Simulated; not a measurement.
Program: an electronic-structure code.

Input file:

```yaml
crystal:
  periodic: [false, false, false]
  atoms:
    - { symbol: Ge, position_ang: [0.001155, 0.001126, -0.281029] }
    - { symbol: Cl, position_ang: [0.014573, 0.024823, 1.890531] }
    - { symbol: Cl, position_ang: [2.043197, 0.026143, -0.986794] }
    - { symbol: Cl, position_ang: [-0.998204, 1.781946, -0.98716] }
    - { symbol: H, position_ang: [-0.725204, -1.257161, -0.802764] }
    - { symbol: Si, position_ang: [-0.005784, -0.009898, 5.338148] }
    - { symbol: H, position_ang: [-0.778892, -1.213585, 5.802006] }
    - { symbol: H, position_ang: [1.429052, -0.074723, 5.782692] }
    - { symbol: H, position_ang: [-0.661993, 1.268031, 5.781769] }
magnetization:
  spin_polarized: true
  initial_magnetization: 1
basis:
  gaussian: { orbitals: def2-SVP }
hamiltonian:
  xc: pbe
neb:
  order_check: false
  images: 7
  f_tol: 0.05
  max_iterations: 8
  final_atoms:
    - { symbol: H, position_ang: [-0.65258907, 1.26161049, 5.69207391] }
    - { symbol: H, position_ang: [1.41883028, -0.06850854, 5.69302423] }
    - { symbol: H, position_ang: [-0.7683786, -1.19673078, 5.71501602] }
    - { symbol: Si, position_ang: [-0.00308948, -0.00522316, 5.22203537] }
    - { symbol: H, position_ang: [-0.71066441, -1.23218398, -1.09100947] }
    - { symbol: Cl, position_ang: [-1.01802938, 1.78934235, -1.19910161] }
    - { symbol: Cl, position_ang: [2.05967189, 0.01255608, -1.19908313] }
    - { symbol: Cl, position_ang: [-0.01512211, -0.0255614, 3.13134922] }
    - { symbol: Ge, position_ang: [0.00727089, 0.01140095, -0.42690554] }
  initial_path: idpp
```

Launched with:

```bash
$ dft run input.yaml --threads 4 --pin off --max-ram 5120MiB --backend cpu --events-out ev --progress --plain --runs-dir out
```

Q: What happens when this is run?

A: The program refused the input.

```
Error: 8 input errors — fix all and re-run
  1. invalid value for `neb.final_atoms`: atom 0 is H but atom 0 of crystal.atoms is Ge — the final endpoint must list the same atoms in the same order
  2. invalid value for `neb.final_atoms`: atom 1 is H but atom 1 of crystal.atoms is Cl — the final endpoint must list the same atoms in the same order
  3. invalid value for `neb.final_atoms`: atom 2 is H but atom 2 of crystal.atoms is Cl — the final endpoint must list the same atoms in the same order
  4. invalid value for `neb.final_atoms`: atom 3 is Si but atom 3 of crystal.atoms is Cl — the final endpoint must list the same atoms in the same order
  5. invalid value for `neb.final_atoms`: atom 5 is Cl but atom 5 of crystal.atoms is Si — the final endpoint must list the same atoms in the same order
  6. invalid value for `neb.final_atoms`: atom 6 is Cl but atom 6 of crystal.atoms is H — the final endpoint must list the same atoms in the same order
  7. invalid value for `neb.final_atoms`: atom 7 is Cl but atom 7 of crystal.atoms is H — the final endpoint must list the same atoms in the same order
  8. invalid value for `neb.final_atoms`: atom 8 is Ge but atom 8 of crystal.atoms is H — the final endpoint must list the same atoms in the same order
```

The PBE/def2-SVP path search behind this (9 atoms in its input) lasted 0.02 s of wall time on 4 threads of Arm Neoverse V2. The host was shared with other jobs. The program was a development build.
